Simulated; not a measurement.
All-electron atom: Cf50+ in [Kr] 4d10 4f2. Calculated with a radial shooting solver on a logarithmic mesh with Libxc functionals: Dirac Kohn-Sham, exchange-only PBE, spin-unpolarised, spherical densities, finite nucleus; open shells fill j = l - 1/2 first; Fermi nuclear charge, rms radius 5.84 fm (estimated from 0.836 A^(1/3) + 0.57 fm).

Normalised radial functions P(r) = r R(r) (large component), r in bohr:

```
   r/bohr * 4f5/2 (the largest magnitude, 2.04, reaches the edge; | marks zero)
  0.00169 *
 0.002148 *
 0.002731 *
 0.003472 *
 0.004413 *
  0.00561 *
 0.007132 *
 0.008995 *
  0.01143 *
  0.01454 *
  0.01848 *
  0.02349 *
  0.02986 |*
  0.03796 | *
  0.04826 |   *
  0.06086 |      *
  0.07737 |            *
  0.09836 |                     *
    0.125 |                                *
    0.159 |                                            *
   0.2021 |                                                     *
   0.2569 |                                                      *
   0.3266 |                                            *
   0.4118 |                            *
   0.5236 |             *
   0.6656 |   *
   0.8461 |*
```

4f5/2: eigenvalue -2658.4 eV, 0 radial nodes, <r> = 0.269 bohr, 90 % of the charge inside 0.401 bohr.

Timing: the calculation behind this took 0.11 s on one thread (processor not recorded).
